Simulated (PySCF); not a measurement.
## Atomic charges against the basis set

Compound: C2H8BPSi.
Z-matrix (Å and degrees, PBE0-D3(BJ)/def2-SVP geometry), rows numbered from 1:
```
C 
C   1  1.3442
B   2  1.5481  1  124.27
P   3  1.8864  2  125.39  1   -16.58
Si  4  2.2467  3  100.40  2  -136.65
H   1  1.0952  2  122.31  3  -175.44
H   1  1.0961  2  121.56  3     3.17
H   2  1.0980  1  117.15  3   175.32
H   3  1.2116  2  119.71  1   157.15
H   4  1.4238  3  104.19  2   -32.42
H   5  1.4922  4  106.61  3   -70.52
H   5  1.4948  4  114.38  3    50.17
H   5  1.4935  4  108.39  3   171.38
```

PBE0 throughout (PySCF), one geometry, spherical d and f functions. Geometry: PBE0-D3(BJ)/def2-SVP, one conformer, isolated molecule. The first 7 of 11 kinds of atom are listed.

Mulliken charges (e):

| basis | functions | C1 | C2 | B3 | P4 | Si5 | H6 | H7 |
| --- | --- | --- | --- | --- | --- | --- | --- | --- |
| STO-3G | 41 | -0.148 | -0.177 | +0.027 | +0.117 | +0.399 | +0.082 | +0.079 |
| 6-31G | 69 | -0.337 | -0.239 | +0.040 | -0.146 | +0.413 | +0.170 | +0.171 |
| pcSseg-0 | 69 | -0.363 | -0.572 | +0.246 | -0.444 | +0.259 | +0.233 | +0.230 |
| 6-31G* | 94 | -0.367 | -0.193 | +0.032 | -0.200 | +0.271 | +0.182 | +0.183 |
| cc-pVDZ | 118 | -0.033 | -0.085 | +0.007 | -0.132 | +0.155 | +0.053 | +0.054 |
| def2-SVP | 118 | -0.063 | -0.075 | -0.006 | -0.183 | +0.255 | +0.063 | +0.062 |
| aug-cc-pVDZ | 195 | +0.579 | +0.639 | -0.307 | -0.841 | -0.719 | -0.377 | -0.416 |
| 6-311+G(2d,p) | 199 | -0.331 | -0.053 | -0.093 | -0.045 | +0.209 | +0.130 | +0.120 |
| def2-TZVP | 215 | -0.200 | -0.206 | +0.051 | -0.184 | +0.079 | +0.136 | +0.134 |
| cc-pVTZ | 270 | -0.205 | -0.167 | -0.008 | -0.109 | +0.109 | +0.129 | +0.122 |
| IGLO-III | 273 | -0.195 | -0.219 | +0.163 | -0.160 | +0.618 | +0.119 | +0.104 |
| pcSseg-2 | 306 | -0.043 | -0.253 | +0.195 | -0.138 | +0.441 | +0.071 | +0.050 |

IAO charges (e):

| basis | functions | C1 | C2 | B3 | P4 | Si5 | H6 | H7 |
| --- | --- | --- | --- | --- | --- | --- | --- | --- |
| STO-3G | 41 | -0.223 | -0.261 | -0.080 | +0.089 | +0.472 | +0.135 | +0.126 |
| 6-31G | 69 | -0.239 | -0.257 | -0.084 | -0.025 | +0.289 | +0.158 | +0.149 |
| pcSseg-0 | 69 | -0.224 | -0.254 | -0.095 | -0.042 | +0.260 | +0.153 | +0.144 |
| 6-31G* | 94 | -0.223 | -0.258 | -0.079 | -0.009 | +0.411 | +0.151 | +0.143 |
| cc-pVDZ | 118 | -0.227 | -0.257 | -0.090 | -0.009 | +0.408 | +0.152 | +0.144 |
| def2-SVP | 118 | -0.218 | -0.253 | -0.091 | -0.005 | +0.424 | +0.148 | +0.140 |
| aug-cc-pVDZ | 195 | -0.237 | -0.262 | -0.088 | -0.014 | +0.410 | +0.157 | +0.148 |
| 6-311+G(2d,p) | 199 | -0.237 | -0.263 | -0.093 | -0.005 | +0.436 | +0.157 | +0.148 |
| def2-TZVP | 215 | -0.236 | -0.262 | -0.093 | -0.005 | +0.443 | +0.156 | +0.148 |
| cc-pVTZ | 270 | -0.236 | -0.262 | -0.091 | -0.010 | +0.431 | +0.157 | +0.148 |
| IGLO-III | 273 | -0.238 | -0.263 | -0.095 | -0.004 | +0.441 | +0.157 | +0.148 |
| pcSseg-2 | 306 | -0.236 | -0.263 | -0.092 | -0.004 | +0.439 | +0.157 | +0.148 |

Hirshfeld charges (e):

| basis | functions | C1 | C2 | B3 | P4 | Si5 | H6 | H7 |
| --- | --- | --- | --- | --- | --- | --- | --- | --- |
| STO-3G | 41 | -0.035 | -0.090 | +0.060 | +0.047 | +0.303 | +0.027 | +0.024 |
| 6-31G | 69 | -0.052 | -0.108 | +0.073 | -0.054 | +0.240 | +0.052 | +0.048 |
| pcSseg-0 | 69 | -0.047 | -0.112 | +0.060 | -0.027 | +0.260 | +0.052 | +0.042 |
| 6-31G* | 94 | -0.051 | -0.107 | +0.079 | -0.056 | +0.242 | +0.053 | +0.049 |
| cc-pVDZ | 118 | -0.051 | -0.112 | +0.071 | -0.026 | +0.257 | +0.052 | +0.045 |
| def2-SVP | 118 | -0.053 | -0.116 | +0.069 | -0.017 | +0.263 | +0.053 | +0.045 |
| aug-cc-pVDZ | 195 | -0.062 | -0.123 | +0.075 | -0.027 | +0.257 | +0.056 | +0.049 |
| 6-311+G(2d,p) | 199 | -0.058 | -0.123 | +0.073 | -0.027 | +0.260 | +0.054 | +0.049 |
| def2-TZVP | 215 | -0.059 | -0.120 | +0.074 | -0.028 | +0.255 | +0.055 | +0.048 |
| cc-pVTZ | 270 | -0.058 | -0.118 | +0.075 | -0.029 | +0.254 | +0.055 | +0.048 |
| IGLO-III | 273 | -0.063 | -0.124 | +0.073 | -0.013 | +0.253 | +0.055 | +0.046 |
| pcSseg-2 | 306 | -0.061 | -0.121 | +0.075 | -0.028 | +0.260 | +0.055 | +0.048 |

Task: Which scheme is steadiest as the basis changes?

Result: Largest range over the bases for any column: Hirshfeld 0.10 e, IAO 0.21 e, Mulliken 1.34 e. Hirshfeld charges move least and Mulliken charges most, counted in e. Without the minimal STO-3G basis the ranges are Hirshfeld 0.04, IAO 0.18, Mulliken 1.34 e.

Task: How much do the charges still move between the two largest bases, IGLO-III and pcSseg-2?

Result: At most, over all atoms: Mulliken 0.177 e, IAO 0.002 e, Hirshfeld 0.015 e.

Task: What do the same runs give for the total energy, the frontier levels and the dipole moment?

Result: 
```tsv
basis	energy (Eh)	HOMO (eV)	LUMO (eV)	μ (D)
STO-3G	-727.8533	-4.18	1.15	1.02
6-31G	-736.1795	-6.89	-1.85	1.62
pcSseg-0	-735.3150	-7.15	-2.14	1.74
6-31G*	-736.2565	-6.94	-1.85	1.48
cc-pVDZ	-736.3034	-7.01	-1.99	1.32
def2-SVP	-736.0265	-7.06	-2.05	1.36
aug-cc-pVDZ	-736.3110	-7.08	-2.14	1.26
6-311+G(2d,p)	-736.3467	-7.11	-2.16	1.28
def2-TZVP	-736.3554	-7.10	-2.13	1.28
cc-pVTZ	-736.3599	-7.09	-2.10	1.28
IGLO-III	-736.3582	-7.10	-2.13	1.24
pcSseg-2	-736.3688	-7.11	-2.16	1.30
```

The dipole is fixed by the density alone, so its range of 0.72 D shows that the density itself changes with the basis, not only its division among atoms.

Run times: 12 timed runs behind this (inputs of 13 atoms) took 3 to 92 s of wall time each (median 33 s), on one thread of Arm Neoverse N1 or Arm Neoverse V2. For example: PBE0/STO-3G NMR shielding, 3 s; PBE0/pcSseg-0 NMR shielding, 9.7 s; PBE0/def2-SVP NMR shielding, 18 s; PBE0/aug-cc-pVDZ NMR shielding, 48 s; PBE0/IGLO-III NMR shielding, 68 s; PBE0/pcSseg-2 NMR shielding, 92 s. The times give a sense of scale, and aren't a controlled comparison. The hosts were shared, so the times are rough.
